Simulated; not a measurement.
Calculated with an electronic-structure code (gas phase, PBE0-D4/def2-TZVP geometries, no zero-point term in ΔE). CCSD(T)/CBS adds triple-zeta CCSD(T) − MP2 to the extrapolated MP2 energy (def2 sets, frozen cores). This one scheme is used for every species. DFT in def2-TZVPP. HSE06 is defined as in plane-wave codes. One conformer a species, not always the lowest.

Reaction (formal exchange of groups at the Al–N bond): `C=[N][AlH][NH2]` + `O=CC=O` → `[NH2][AlH][CH]=O` + `C=NC=O`

```json
{"species": "`C=[N][AlH][NH2]`", "HSE06 energy (Eh)": "-392.84027"}
{"species": "`O=CC=O`", "HSE06 energy (Eh)": "-227.65139"}
{"species": "`[NH2][AlH][CH]=O`", "HSE06 energy (Eh)": "-412.67668"}
{"species": "`C=NC=O`", "HSE06 energy (Eh)": "-207.78989"}
```

Question: Work out ΔE.

Answer: ΔE = (-412.67668) + (-207.78989) − (-392.84027) − (-227.65139) = 0.02509 Eh = +65.9 kJ/mol. CCSD(T)/CBS gives +74.4 kJ/mol.

Question: What do rigid-rotor, harmonic-oscillator terms from PBE0-D4/def2-TZVP frequencies (298.15 K, 1 bar) make of the CCSD(T)/CBS value? (Best estimate.)

Answer: the program gave: ΔZPE = +2.3 kJ/mol, ΔH = +75.4 kJ/mol, ΔS = 0 J/(mol·K), ΔG = +75.5 kJ/mol.

Largest T1 diagnostic among the species: 0.016.

Leaving LDA and LC-ωPBE aside and taking each functional with its dispersion term where it has one, the values, not all of them listed here, spread over 22.2 kJ/mol, from revPBE-D4 to BHLYP-D4. From BLYP to BHLYP (50 % exact exchange), in def2-TZVPP and without D4, ΔE moves by +13.7 kJ/mol. In def2-TZVPP, CCSD(T) changes the Hartree–Fock value by −11.2 kJ/mol (the triples alone add −3.1 kJ/mol) and MP2 changes it by −7.4 kJ/mol.

Wall-clock times of runs on species here (6 to 9 atoms): revPBE-D4/def2-TZVPP single point (4 runs), 0.35 to 2.2 s each; LC-wPBE/def2-TZVPP single point (4 runs), 0.5 to 2.8 s each; PBE0-D4/def2-TZVP relaxation (4 runs), 2.5 to 45 s each; PBE0-D4/def2-TZVP vibrational analysis (4 runs), 13 s to 2 min each. They ran on 2 to 4 threads of various Arm Neoverse and Intel Xeon processors. The hosts were shared, so the times are rough. The program was a development build.
